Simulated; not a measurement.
Reactions of `C[SiH](Cl)[SnH3]`.

Program: an electronic-structure code. Geometries: PBE0-D4/def2-TZVP. ΔE: electronic, gas phase. CBS: MP2 limit from def2 TZ/QZ plus the TZ coupled-cluster correction, frozen cores. This one scheme is used for every species. def2 core potentials past Kr. For Br, Ga, Sn, W outer-core shells are correlated without core-valence functions, which leaves a few kJ/mol of doubt a bond. Scalar relativity is left out up to krypton. One conformer a species, not always the lowest.

Task: Order these by ΔE at CCSD(T)/CBS, lowest first. (An estimate is asked.)
A. `C[SiH](Cl)[SnH3]` + `CO[SiH2]CF` → `C[SiH](Cl)CF` + `CO[SiH2][SnH3]`
B. `C[SiH](Cl)[SnH3]` + `[CH3][Ga]([CH3])[C]#N` → `C[SiH](C)[SnH3]` + `[CH3][Ga]([Cl])[C]#N`
C. `C[SiH](Cl)[SnH3]` + `C[N](C)[W]([OH])(=[S])=[S]` → `Cl[SiH2][SnH3]` + `C[O][W](=[S])(=[S])[N](C)C`
D. `C[SiH](Cl)[SnH3]` + HBr → `C[SiH](Cl)Br` + `[SnH4]`
E. `C[SiH](Cl)[SnH3]` + `FBCF` → `FC[BH][SnH3]` + `C[SiH](F)Cl`
F. `C[SiH](Cl)[SnH3]` + `[NH2][AlH2]` → `C[SiH](Cl)[NH][AlH2]` + `[SnH4]`
G. `C[SiH](Cl)[SnH3]` + `S=C[SiH2]Br` → `C[SiH](Cl)Br` + `S=C[SiH2][SnH3]`
H. `C[SiH](Cl)[SnH3]` + `B[C](=C)[AlH2]` → `C=[C]([AlH2])[SnH3]` + `B[SiH](C)Cl`

Result: D (-74.6 kJ/mol), F (-46.3 kJ/mol), B (-23.9 kJ/mol), G (-12.4 kJ/mol), A (+1.1 kJ/mol), E (+17.8 kJ/mol), H (+78.0 kJ/mol), C (+93.2 kJ/mol).

Largest T1 diagnostic: 0.021, for `C[N](C)[W]([OH])(=[S])=[S]`.

Wall times of runs on species here: PBE0-D4/def2-TZVP vibrational analysis (14 runs), 3.5 s to 3.2 min each. They ran on 2 to 4 threads of various AMD EPYC, Arm Neoverse and Intel Xeon processors (where recorded), plus one NVIDIA H100 GPU for 2 of the runs. Some shared hosts and GPUs; development build.
